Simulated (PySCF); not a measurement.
These compounds are isomers of formula C7H9N3Si.

A. SMILES Cc1c([SiH3])ccc2cnnn12
B. `[SiH3]c1cc(C)cc2c1n[nH]n2`
C. `InChI=1S/C7H9N3Si/c1-10-7-4-5(11)2-3-6(7)8-9-10/h2-4H,1,11H3`
D. SMILES Cc1nnc([SiH3])c(C)c1C#N
E. `C1(C)=CC=CC2=C([SiH3])N=NN12`

Spectrum 1. ¹³C{¹H} NMR (computed): δ 152.5 (C), 140.5 (C), 134.4 (CH), 132.3 (C), 125.8 (CH), 120.2 (CH), 34.6 (CH3).

Spectrum 2. ¹³C{¹H} NMR (computed): δ 151.2 (C), 147.4 (C), 143.2 (CH), 141.4 (C), 127.6 (C), 125.3 (CH), 25.2 (CH3).

Spectrum 3. ¹³C{¹H} NMR (computed): δ 147.2 (C), 141.3 (C), 130.2 (C), 130.0 (CH), 121.4 (CH), 118.0 (CH), 21.0 (CH3).

Spectrum 4. ¹³C{¹H} NMR (computed): δ 146.8 (C), 141.3 (C), 135.5 (CH), 129.4 (CH), 119.8 (CH), 117.0 (C), 17.2 (CH3).

Spectrum 5. ¹³C{¹H} NMR (computed): δ 166.1 (C), 163.4 (C), 150.0 (C), 121.0 (C), 113.5 (C), 25.4 (CH3), 20.7 (CH3).

Theoretical values (PySCF): shielding tensors at PBE0/pcSseg-1 (GIAO), geometry: GFN2-xTB. One computed conformer, gas phase, non-relativistic Hamiltonian, equivalent nuclei averaged.

δ = σ(ref) − σ, references computed at the same level: TMS for ¹³C (186.93 ppm). Shifts are as computed. Against solution values, carbons near 30 ppm lie about +3 ppm off and those near 130 ppm about +5 ppm. Of 1211 compounds with measured shifts, 218 miss one by over three times the rms of a fit or turn the order of signals round; such compounds aren't used in these exercises.

**Question.** Match each spectrum to its structure.

**Answer.** 1–C, 2–B, 3–E, 4–A, 5–D.

- Spectrum 1 (C): 7 ¹³C signals; δC 134.4 is an aromatic CH; δC 34.6 is a methyl carbon bonded to N.
- Spectrum 2 (B): 7 ¹³C signals; δC 25.2 is a methyl carbon on an aromatic ring; δC 151.2 is a ring-fusion aromatic carbon.
- Spectrum 3 (E): 7 ¹³C signals; δC 130.0 is an aromatic CH; δC 21.0 is a methyl carbon on an aromatic ring.
- Spectrum 4 (A): 7 ¹³C signals; δC 135.5 is an aromatic CH; δC 17.2 is a methyl carbon on an aromatic ring.
- Spectrum 5 (D): 7 ¹³C signals; δC 121.0 is a nitrile carbon; δC 25.4 is a methyl carbon on an aromatic ring.

Timing: 5 timed runs behind this (PBE0/pcSseg-1 NMR shielding; inputs of 20 atoms) took 47 s to 3.1 min of wall time each (median 60 s), on one thread of Arm Neoverse V2 (where recorded). Some hosts were shared with other jobs.
